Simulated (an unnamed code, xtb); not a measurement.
Pulling on the Se1–H2 bond in CH4OSe (SMILES CO[SeH]) (multiplicity 1 held, fragments rigid). Energies count from the point at 1.484 Å.
Geometry at that point (charge 0, multiplicity 1):
```xyz
7

Se    -0.41492    -0.17549     0.59532
H     -1.21020    -1.12833    -0.21770
O      1.00207    -0.07275    -0.52900
C      0.82005     0.78151    -1.65533
H      0.54505     1.79564    -1.35453
H      1.78085     0.80237    -2.17191
H      0.05479     0.38992    -2.33273
```

R- and RO- levels are restricted; in cc, def2 and unpolarised 6-31G sets they are followed outwards from rest. Levels need not reach the same state.

Correlated levels freeze the cores. Filled d and f shells under p-block atoms count as core.

Codes used: unnamed code; xtb for the GFN methods. Values without a source in brackets are computed. The GFN methods have no spin term and hold the electronic entropy of 300 K.

Question: One of these levels gives 3.471 eV for the energy at R = 4.748 Å. Name it.
A) R-SCS-MP2/cc-pVDZ
B) R-CCSD(T)/cc-pVDZ
C) GFN2-xTB
D) R-HF/cc-pVDZ

Answer: C, GFN2-xTB. The others give 7.339 (R-HF/cc-pVDZ), 2.995 (R-SCS-MP2/cc-pVDZ), 2.632 (R-CCSD(T)/cc-pVDZ). This far out restricted CCSD(T) breaks down (largest doubles amplitude 0.84) and its triples correction pulls the curve down, so its value is a failure of the method and, like the restricted HF and SCS-MP2 values, not the bond's true energy.

Doubts at one or more of the structures used: a restricted determinant that unrestricted orbitals would lower (R-HF/cc-pVDZ, R-SCS-MP2/cc-pVDZ, R-CCSD(T)/cc-pVDZ); other coupled-cluster roots lie near (R-CCSD(T)/cc-pVDZ).
